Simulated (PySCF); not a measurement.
Ranking problems on computed properties.

All species are isolated and taken at one optimised geometry, non-relativistic unless stated; the electronic structure was computed with PySCF and density fitting.

Dipoles, sizes and rotational constants follow the conformer. The torsions of the flexible species, by atom-mapped SMILES:
- `[O:1]=[CH:2][O:3][C@@H:4]1[CH2:5][C@@:6]12[CH2:7][C@@H:8]2[S:9][SiH3:10]`: O1–C2–O3–C4 -1°, C2–O3–C4–C5 142°, C7–C8–S9–Si10 -160°
- `[CH3:1][c:2]1[cH:3][cH:4][c:5]([CH2:6][OH:7])[cH:8][cH:9]1`: C4–C5–C6–O7 -75°, H–O7–C6–C5 -55°
- `[CH3:1][C:2]([CH3:3])([CH3:4])[c:5]1[cH:6][o:7][c:8]([SiH3:9])[cH:10]1`: C1–C2–C5–C6 -119°
- `[N:1]#[C:2][SiH:3][CH2:4][Cl:5]`: C2–Si3–C4–Cl5 -176°
- `[CH:1]#[C:2][C@@H:3]1[CH2:4][C@H:5]1[SiH2:6][NH2:7]`: C4–C5–Si6–N7 29°, H–N7–Si6–C5 -56°, H–N7–Si6–C5 168°
- `[CH3:1][SiH2:2][S:3][C:4]1=[C:5]([O:6][C:7]([CH3:8])=[O:9])[CH2:10]1`: C1–Si2–S3–C4 -57°, Si2–S3–C4–C5 5°, C4–C5–O6–C7 179°, C5–O6–C7–C8 179°
- `[CH:1]#[C:2][Si@:3]1([CH3:4])[CH2:5][C@@H:6]([CH2:7][O:8][CH3:9])[CH2:10]1`: C5–C6–C7–O8 55°, C6–C7–O8–C9 180°
- `[CH3:1][S:2][c:3]1[cH:4][n:5][n:6][c:7]([C:8]#[N:9])[c:10]1[CH3:11]`: C1–S2–C3–C4 0°

The conformers of `CO[C@@H]1CCC[P@H]1=S`, `C=CCC1=C[C@H](C)[SiH2]OC1`, `C#CP1(=NC)CCSCC1` and `CC(=O)/C=C/[Si@H]1OCCS1` aren't listed.

**Question.** Rank by smallest rotational constant, lowest first (GFN2-xTB).
A. `O=CO[C@@H]1C[C@@]12C[C@@H]2S[SiH3]`
B. `Cc1ccc(CO)cc1`
C. `N#C[SiH]CCl` [radical]
D. `C[SiH2]SC1=C(OC(C)=O)C1`
E. `CC(C)(C)C1=COC([SiH3])=C1`
F. `C#C[C@@H]1C[C@H]1[SiH2]N`

**Answer.** D (0.432 GHz), E (0.538 GHz), A (0.612 GHz), B (0.837 GHz), F (1.045 GHz), C (1.102 GHz).

**Question.** By how much do the two ends of that ranking differ?

**Answer.** By 0.670 GHz, between `N#C[SiH]CCl` [doublet state] and `C[SiH2]SC1=C(OC(C)=O)C1`.

**Question.** Rank by HOMO energy, lowest first (PBE0/pcSseg-1 at GFN2-xTB geometries).
A. `CSc1cnnc(C#N)c1C`
B. `C=CCC1=C[C@H](C)[SiH2]OC1`
C. `C[SiH2]SC1=C(OC(C)=O)C1`
D. `C#C[Si@]1(C)C[C@@H](COC)C1`
E. `C1P(CCSC1)(=NC)C#C`
F. `CC(C)(C)c1coc([SiH3])c1`
G. `CO[C@@H]1CCC[P@H]1=S`

**Answer.** D (-7.34 eV), A (-7.12 eV), B (-6.90 eV), F (-6.54 eV), G (-6.37 eV), E (-6.22 eV), C (-6.11 eV).

**Question.** Rank by HOMO–LUMO gap, highest first (PBE0/pcSseg-1 at GFN2-xTB geometries).
A. `CSc1cnnc(C#N)c1C`
B. `C#CP1(=NC)CCSCC1`
C. `CC(=O)/C=C/[Si@H]1OCCS1`
D. `C#C[C@@H]1C[C@H]1[SiH2]N`
E. `C[SiH2]SC1=C(OC(C)=O)C1`

**Answer.** D (7.65 eV), B (5.91 eV), E (5.58 eV), A (5.04 eV), C (4.87 eV).

**Question.** Rank by dipole moment, lowest first (PBE0/pcSseg-1 at GFN2-xTB geometries).
A. `CSC1=C(C)C(C#N)=NN=C1`
B. `CC(C)(C)c1coc([SiH3])c1`
C. `C[SiH2]SC1=C(OC(C)=O)C1`
D. `O=CO[C@@H]1C[C@@]12C[C@@H]2S[SiH3]`
E. `O(C[C@H]1C[Si@@](C1)(C#C)C)C`

**Answer.** B (1.26 D), E (1.58 D), D (1.94 D), C (3.81 D), A (7.43 D).

**Question.** By how much do the two ends of that ranking differ?

**Answer.** By 6.17 D, between `CSc1cnnc(C#N)c1C` and `CC(C)(C)c1coc([SiH3])c1`.

Timing: 12 timed runs behind this (inputs of 8 to 24 atoms) needed 25 s to 2.8 min of wall time each (median 73 s), on one thread of various Arm Neoverse and Intel Xeon processors (where recorded). Some hosts were shared with other jobs, which can slow a run.
